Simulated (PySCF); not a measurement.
Cl₄Se (SMILES Cl[Se](Cl)(Cl)Cl), singlet, geometry from GFN2-xTB.

The PySCF input:
```python
from pyscf import gto, scf, dft

mol = gto.Mole()
mol.atom = '''
    Se   -0.003007    0.004701    0.442483
    Cl    1.061722   -1.326566   -0.820968
    Cl    1.812304    1.458836    0.396540
    Cl   -1.050276    1.308670   -0.863321
    Cl   -1.817736   -1.450343    0.402783
'''
mol.basis = 'pcseg-1'
mol.charge = 0
mol.spin = 0
mol.verbose = 4
mol.build()

mf = dft.RKS(mol)
mf.xc = 'pbe'
mf = mf.density_fit(auxbasis='def2-universal-jkfit')
mf.kernel()
mf.analyze()
```

Problem. Estimate the dipole moment that DF-PBE/pcseg-1 in PySCF returns for this input.

Solution. 0.18 D

Problem. What number of basis functions does DF-PBE/pcseg-1 give?

Solution. 99

Problem. Predict the HOMO-LUMO gap from DF-PBE/pcseg-1.

Solution. 2.64 eV

Problem. Predict the HOMO energy from DF-PBE/pcseg-1.

Solution. -7.46 eV

Problem. Roughly what does it cost on one core?

Solution. roughly 30 core-seconds.
